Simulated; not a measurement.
Results of a calculation; reference values are marked as such.
Species: B4+. Configuration: 1s0.5 2p0.5 (fractional occupations, a model configuration).

Code: a radial shooting solver on a logarithmic mesh with Libxc functionals. Model: non-relativistic Kohn-Sham, revTPSS, spin-unpolarised, spherical densities, point nucleus; meta-GGA in the generalised Kohn-Sham scheme; without spin polarisation the odd electron is poorly described.

Energy parts (Ry):
| part | energy |
|---|---|
| total | -15.40746 |
| kinetic | 15.38253 |
| electron-nucleus | -30.99357 |
| Hartree | 1.56729 |
| exchange-correlation | -1.36370 |

Orbitals (lengths in bohr, moments of r in powers of bohr; r(max) is where P^2 peaks):
orbital  occ.  eigenvalue (Ry)  r(max)   <r^2>
1s        0.5        -23.48340  0.1985  0.1192
2p        0.5         -4.98973  0.8582   1.390

The highest occupied level is 2p at -67.889 eV. Virial ratio -V/T = 2.00162. The electron density at the nucleus is 20.19 e/bohr^3. The density falls to 0.001 e/bohr^3 at r = 2.08 bohr. Summed over all electrons, <r^2> = 0.7544 bohr^2, which gives a Langevin (diamagnetic) susceptibility term of -0.598 x 10^-6 cm^3/mol.

Empty levels of this run are not shown, since the potential may be unsettled where no density lies.

Timing: the run behind this needed 0.04 s of wall time on one thread (processor not recorded).
